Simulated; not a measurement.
```xyz
15

C     1.435   -1.192   -1.283
Si    0.539    0.251   -0.507
C     0.484    0.302    1.386
Si   -1.346    0.747    1.217
C    -1.353    0.230   -0.602
H     2.506   -1.145   -1.069
H     1.053   -2.140   -0.895
H     1.306   -1.192   -2.368
H     1.075    1.534   -1.049
H     1.140    0.994    1.911
H     0.612   -0.696    1.817
H    -2.284    0.011    2.110
H    -1.583    2.207    1.383
H    -1.736   -0.788   -0.725
H    -1.848    0.878   -1.324
```

Total charge 0; spin multiplicity 1.

Question: List the r2SCAN/def2-TZVPP orbital energies in eV. (Estimate.)

Answer: Computed: Occupied: -1790.72, -1790.69, -272.64, -272.32, -272.32, -141.16, -141.11, -96.02, -96.01, -96.01, -95.98, -95.97, -95.96, -18.92, -17.97, -17.00, -12.63, -12.31, -11.05, -10.33, -10.23, -9.96, -9.76, -8.23, -7.81, -7.67, -7.27, -6.54. Lowest empty: -0.02, 0.20, 0.76, 1.26, 1.89, 1.90, 2.19, 2.40.
